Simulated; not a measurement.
Results of a calculation; reference values are marked as such.
Ionisation of Pu26+, [Xe] 4f14, to Pu27+, [Kr] 4d10 4f14 5s2 5p5, under several functionals. Dirac Kohn-Sham, spin-unpolarised, spherical densities, finite nucleus; open shells fill j = l - 1/2 first; a radial shooting solver on a logarithmic mesh with Libxc functionals.

| functional | E(Pu26+) (hartree) | Exc (hartree) | IE (eV) | -e(HOMO) (eV) | <r> HOMO (bohr) | IE error (eV) |
|---|---|---|---|---|---|---|
| Wu-Cohen GGA | -29403.5173 | -469.7451 | 810.14 | 793.34 | 0.6772 | -9.9 |
| RPBE | -29406.1490 | -472.3974 | 809.75 | 793.01 | 0.6773 | -10.3 |
| PBE | -29405.3120 | -471.5523 | 809.88 | 793.11 | 0.6774 | -10.1 |
| BLYP | -29406.7906 | -473.0390 | 809.78 | 792.97 | 0.6777 | -10.2 |
| LDA (Slater exchange, Perdew-Wang correlation) | -29390.2651 | -456.3760 | 810.45 | 793.62 | 0.6773 | -9.5 |
| SOGGA | -29397.4747 | -463.6511 | 809.79 | 793.02 | 0.6772 | -10.2 |

NIST Atomic Spectra Database: 820 eV (theoretical). Closest: LDA (Slater exchange, Perdew-Wang correlation). The Delta-SCF values span 0.70 eV, the total energies 16.53 hartree. The highest occupied level is 5p3/2. Spin polarisation and multiplet splitting are left out, so open shells lie too high by an amount that depends on their filling.

Beside tabulated values, note that spin-unpolarised runs miss the spin-polarisation part of the exchange energy of open shells.

Timing: 12 timed runs behind this needed 0.14 to 0.15 s of wall time each (median 0.14 s), on one thread (processor not recorded).
